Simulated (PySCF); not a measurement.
Isomers of C6H9NO2, mass 127.063 u with the commonest isotopes. Level of theory: PBE0/pcSseg-1 in PySCF (dipole) on a GFN2-xTB geometry, gas phase. One conformer each, none proved a minimum here; rigid rotors.

Question: Order these by dipole moment, smallest first.
A. `[CH2:1]=[C:2]([CH2:3][CH3:4])[C:5](=[O:6])[C:7]([NH2:8])=[O:9]` with C1–C2–C3–C4 -118°, C1–C2–C5–O6 31°, C2–C5–C7–N8 -164°, C5–C7–N8–H -174° and -7°
B. `[H]/[N:1]=[CH:2]\[C@H:3]1[CH2:4][CH2:5][CH2:6][O:7][C:8]1=[O:9]` with N1–C2–C3–C4 -162°, C2–C3–C4–C5 160°, C3–C4–C5–C6 -61°, C4–C5–C6–O7 58°, C5–C6–O7–C8 -28°
C. `[H]/[N:9]=[C:8]1\[C@@H:5]([C:3]([O:2][CH3:1])=[O:4])[CH2:6][CH2:7]1` with C1–O2–C3–O4 -2°, O2–C3–C5–C6 180°
D. `[CH2:1]=[CH:2][O:3]/[CH:4]=[CH:5]/[NH:6][C:7]([CH3:8])=[O:9]` with C1–C2–O3–C4 -179°, C2–O3–C4–C5 -179°, C4–C5–N6–C7 -179°, C5–N6–C7–C8 180°
E. `[CH3:1][C@@H:2]1[CH2:3][O:4][C@@H:5]([C:6]#[N:7])[CH2:8][O:9]1` with C1–C2–C3–O4 -176°, C2–C3–O4–C5 57°, C3–O4–C5–C6 -178°, O4–C5–C8–O9 57°

Answer: A (1.10 D), C (2.11 D), E (4.26 D), D (4.90 D), B (5.84 D).

Question: Order these by rotational constant A, largest first.
A. `[CH2:1]=[C:2]([CH2:3][CH3:4])[C:5](=[O:6])[C:7]([NH2:8])=[O:9]` with C1–C2–C3–C4 -118°, C1–C2–C5–O6 31°, C2–C5–C7–N8 -164°, C5–C7–N8–H -174° and -7°
B. `[H]/[N:9]=[C:8]1\[C@@H:5]([C:3]([O:2][CH3:1])=[O:4])[CH2:6][CH2:7]1` with C1–O2–C3–O4 -2°, O2–C3–C5–C6 180°
C. `[O:1]=[CH:2][NH:3][C@@H:4]1[CH:5]=[CH:6][C@@H:7]1[CH2:8][OH:9]` with O1–C2–N3–C4 3°, C2–N3–C4–C5 -129°, C6–C7–C8–O9 -46°, C7–C8–O9–H 58°
D. `[CH3:1][C@@H:2]1[CH2:3][O:4][C@@H:5]([C:6]#[N:7])[CH2:8][O:9]1` with C1–C2–C3–O4 -176°, C2–C3–O4–C5 57°, C3–O4–C5–C6 -178°, O4–C5–C8–O9 57°
E. `[CH2:1]=[CH:2][O:3]/[CH:4]=[CH:5]/[NH:6][C:7]([CH3:8])=[O:9]` with C1–C2–O3–C4 -179°, C2–O3–C4–C5 -179°, C4–C5–N6–C7 -179°, C5–N6–C7–C8 180°
F. `[CH3:1][O:2][CH2:3]/[C:4]([C:5]#[N:6])=[CH:7]\[CH2:8][OH:9]` with C1–O2–C3–C4 -178°, O2–C3–C4–C5 120°, C4–C7–C8–O9 79°, C7–C8–O9–H -59°

Answer: E (8011 MHz), D (4579 MHz), B (2962 MHz), C (2752 MHz), A (2166 MHz), F (1903 MHz).

Question: Order these by rotational constant C, smallest first.
A. `[H]/[N:9]=[C:8]1\[C@@H:5]([C:3]([O:2][CH3:1])=[O:4])[CH2:6][CH2:7]1` with C1–O2–C3–O4 -2°, O2–C3–C5–C6 180°
B. `[CH2:1]=[CH:2][O:3]/[CH:4]=[CH:5]/[NH:6][C:7]([CH3:8])=[O:9]` with C1–C2–O3–C4 -179°, C2–O3–C4–C5 -179°, C4–C5–N6–C7 -179°, C5–N6–C7–C8 180°
C. `[CH3:1][C:2](=[O:3])[C@@H:4]1[CH2:5][C@H:6]1[NH:7][CH:8]=[O:9]` with C1–C2–C4–C5 -156°, C5–C6–N7–C8 -161°, C6–N7–C8–O9 0°
D. `[CH2:1]=[C:2]([CH2:3][CH3:4])[C:5](=[O:6])[C:7]([NH2:8])=[O:9]` with C1–C2–C3–C4 -118°, C1–C2–C5–O6 31°, C2–C5–C7–N8 -164°, C5–C7–N8–H -174° and -7°
E. `[CH3:1][C@@H:2]1[CH2:3][O:4][C@@H:5]([C:6]#[N:7])[CH2:8][O:9]1` with C1–C2–C3–O4 -176°, C2–C3–O4–C5 57°, C3–O4–C5–C6 -178°, O4–C5–C8–O9 57°
F. `[H]/[N:1]=[CH:2]\[C@H:3]1[CH2:4][CH2:5][CH2:6][O:7][C:8]1=[O:9]` with N1–C2–C3–C4 -162°, C2–C3–C4–C5 160°, C3–C4–C5–C6 -61°, C4–C5–C6–O7 58°, C5–C6–O7–C8 -28°

Answer: B (487.3 MHz), C (820.3 MHz), E (867.4 MHz), A (978.1 MHz), F (1044 MHz), D (1068 MHz).

```
                   SMILES  point group  Ia (u·Å²)  Ib (u·Å²)  Ic (u·Å²)      κ  μa (D)  μb (D)  μc (D)
 C[C@@H]1CO[C@@H](C#N)CO1           C1     110.38     502.15     582.62  -0.93    4.21    0.02    0.68
[H]/N=C1/CC[C@@H]1C(=O)OC           C1     170.64     410.03     516.71  -0.74    1.23    0.05    1.72
  O=CN[C@@H]1C=C[C@@H]1CO           C1     183.63     421.22     510.30  -0.76    4.28    0.10    0.89
   [H]/N=C\[C@H]1CCCOC1=O           C1     180.35     349.89     484.11  -0.54    4.75    3.35    0.56
       C=C(CC)C(=O)C(N)=O           C1     233.28     361.17     473.25  -0.40    0.18    0.17    1.07
 CC(=O)[C@@H]1C[C@H]1NC=O           C1     171.05     570.53     616.06  -0.94    0.18    3.12    4.83
          COC/C(C#N)=C\CO           C1     265.55     396.94     612.04  -0.17    3.08    1.45    2.50
         C=CO/C=C/NC(C)=O      near Cs      63.09     977.17    1037.07  -0.99    0.27    4.90    0.00
```

Time and hardware: 8 timed runs behind this (PBE0/pcSseg-1 NMR shielding; inputs of 18 atoms) took 27 to 97 s of wall time each (median 46 s), on one thread of various Arm Neoverse and Intel Xeon processors (where recorded). Some hosts were shared with other jobs.
